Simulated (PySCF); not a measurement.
**Electron correlation in Po⁵⁷⁺ (polonium, charge +57)**

[Ar] 3d9, 2D determinant. Calculation: PySCF 2.14, in an uncontracted even-tempered set (17 s from 15 bohr⁻², ratio 2.5; 13 p from 19 bohr⁻², ratio 2.5; 7 d from 19 bohr⁻², ratio 2.5; 4 f from 79 bohr⁻², ratio 2.7; 3 g from 120 bohr⁻², ratio 2.7); scalar relativity by spin-free X2C-1e. Frozen: [Ne]; 17 electrons correlated; the 27 highest virtual orbitals of each spin left out.

```
  level  correlation energy (mhartree)
   CCSD                        -722.59
    (T)                          -0.36
CCSD(T)                        -722.95
```

Diagnostics: T1 = 9.1e-05, D1 = 0.0002, largest double amplitude 0.004.

Question: Is a single reference adequate?

Answer: Yes, within this model without spin-orbit coupling: T1 lies below 0.03 and no double amplitude reaches 0.07.

At this charge the one-electron X2C treatment keeps the bare 1/r₁₂, with no two-electron picture change or Breit term. The effect here is smaller than on the frozen 1s shell; and a scalar Hamiltonian misses the large spin-orbit splitting of the p shells.

Run time: the PySCF run behind this needed 5.1 min of wall time on one thread of Arm Neoverse V1. The host was shared with other jobs. Work shared with other runs, such as the integrals, isn't counted.
